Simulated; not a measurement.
The numbers below are computed, except where a source is named.
Excited configurations of Np III: one electron is placed in a higher orbital outside [Rn] 5f4. The ground configuration is [Rn] 5f5. Code: a radial shooting solver on a logarithmic mesh with Libxc functionals. Model: scalar-relativistic Kohn-Sham, LDA (Slater exchange, Perdew-Wang correlation), spin-unpolarised, spherical densities, finite nucleus; Fermi nuclear charge, rms radius 5.7436 fm. Excitation = E - E(ground); binding = E(ion) - E, where the ion is the core of charge +3; n* = 3/sqrt(2 binding) in atomic units, and the quantum defect is n - n*.

\begin{tabular}{lrrrrrr}
outer orbital & excitation (eV) & binding (eV) & n* & quantum defect & eigenvalue (eV) & <r> (bohr) \\ \hline
6d & 2.250 & 18.572 & 2.568 & 3.432 & -14.550 & 2.695 \\
6f & 13.051 & 7.770 & 3.970 & 2.030 & -6.199 & 5.901 \\
7s & 1.507 & 19.314 & 2.518 & 4.482 & -16.266 & 3.394 \\
7p & 6.774 & 14.047 & 2.952 & 4.048 & -11.772 & 4.276 \\
7d & 11.843 & 8.978 & 3.693 & 3.307 & -7.505 & 6.136 \\
7f & 15.686 & 5.136 & 4.883 & 2.117 & -4.274 & 10.22 \\
\end{tabular}

The Delta-SCF ionisation energy is 20.821 eV (NIST Atomic Spectra Database: 19.7 eV, semi-empirical). Self-interaction in the functional shifts the binding energies and quantum defects, so they are the method's values and not measured ones. Spin polarisation and multiplet splitting are left out, so open shells lie too high by an amount that depends on their filling. Spin-orbit splitting is averaged out at the scalar-relativistic level.

Beside tabulated values, note that spin-unpolarised runs miss the spin-polarisation part of the exchange energy of open shells, and scalar-relativistic runs lack spin-orbit coupling.

Timing: 8 timed runs behind this needed 0.18 to 0.19 s of wall time each (median 0.18 s), on one thread (processor not recorded).
